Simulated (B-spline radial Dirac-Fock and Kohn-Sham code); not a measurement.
# Relativistic shifts of the levels of Db

System: neutral dubnium in the configuration [Rn] 5f14 6d3 7s2 (predicted ground configuration).

Both columns are ΔSCF binding energies of the configuration average from a radial B-spline solver: non-relativistic Hartree-Fock with a point nucleus, and Dirac-Fock with a finite nucleus and the Coulomb interaction alone, averaged over the two j levels with weights 2j+1.

```
shell  Hartree-Fock (eV)  Dirac-Fock (eV)  shift (eV)  shift (%)
   1s           132878.6         161916.1   +29037.54     +21.85
   2s            23828.2          32069.3    +8241.15     +34.59
   2p            23127.4          26010.4    +2882.99     +12.47
   3s             6333.7           8501.0    +2167.27     +34.22
   3p             5982.0           6823.2     +841.21     +14.06
   3d             5331.5           5301.5      -29.96      -0.56
   4s             1747.0           2371.6     +624.66     +35.76
   4p             1575.7           1812.1     +236.37     +15.00
   4d             1256.7           1245.8      -10.95      -0.87
   4f              808.7            742.5      -66.20      -8.19
   5s              412.9            581.8     +168.90     +40.91
   5p              339.4            396.4      +56.99     +16.79
   5d              207.3            198.6       -8.66      -4.18
   5f              43.35            27.55      -15.80     -36.44
   6s              62.60            93.95      +31.35     +50.08
   6p              38.79            45.34       +6.55     +16.88
   6d               8.60             5.40       -3.21     -37.28
   7s               5.26             7.62       +2.36     +44.84
```

Relativity binds 1s, 2s, 2p, 3s, 3p, 4s, 4p, 5s, 5p, 6s, 6p, 7s more strongly, among those listed most of all 6s in relative terms, and 3d, 4d, 4f, 5d, 5f, 6d more weakly, because the contracted s and p shells screen the nucleus better.

Values without a named source are computed, but for edge energies of neutral atoms, which are taken from tables.
